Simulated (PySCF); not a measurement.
**Lr(86+): ionisation energy**

Lr(86+) [Ne] 3s2 3p5 (2P) → Lr(87+) [Ne] 3s2 3p4 (3P), as a difference of total energies. All numbers are calculated (PySCF 2.14, the spin-free X2C one-electron Hamiltonian (Gaussian nucleus), in an uncontracted even-tempered set (16 s from 33 bohr⁻², ratio 2.5; 13 p from 43 bohr⁻², ratio 2.5; 4 d from 170 bohr⁻², ratio 2.7; 4 f from 250 bohr⁻², ratio 2.7)). Correlated levels: outer shells: 1s2 frozen; virtual orbitals above 40 to 60 times the deepest correlated orbital energy dropped. The calculations carry no spin-orbit coupling.

```json
{"method": "UHF", "ionisation energy (eV)": "13415.0"}
{"method": "LDA", "ionisation energy (eV)": "13415.4"}
{"method": "PBE", "ionisation energy (eV)": "13417.8"}
{"method": "PBE0", "ionisation energy (eV)": "13417.6"}
{"method": "r2SCAN", "ionisation energy (eV)": "13419.0"}
{"method": "BHandHLYP", "ionisation energy (eV)": "13417.5"}
{"method": "M06-L", "ionisation energy (eV)": "13417.1"}
{"method": "MP2 (outer shells)", "ionisation energy (eV)": "13416.4"}
{"method": "SCS-MP2 (outer shells)", "ionisation energy (eV)": "13416.4"}
```

Spin-orbit coupling is strong in these open shells (close to jj coupling). The scalar numbers leave it out and a first-order estimate fails, so it can dominate the gap to the real levels.

Breit and QED terms and the two-electron picture change are absent.

For comparison: 12890 ± 240 eV (theoretical estimate listed by NIST; NIST Atomic Spectra Database, ionization energies).
